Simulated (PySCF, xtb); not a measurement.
C3H9ClSi2, SMILES [SiH3]/C(=C/C)[SiH2]Cl.

GFN2-xTB run with xtb at its own geometry gives an orbital gap of 3.94 eV and a dipole moment of 2.11 D.

Geometry optimised at PBE0-D3(BJ)/def2-SVP. The structure was generated by enumeration; whether it is a known compound was not checked. Other conformers were not sampled.

### Question
What does PySCF with PBE/def2-TZVP give? (Estimate from the structure and the level; the computed values follow.)

### Answer
gap 4.61 eV (levels -6.77 and -2.16 eV), dipole 1.99 D.
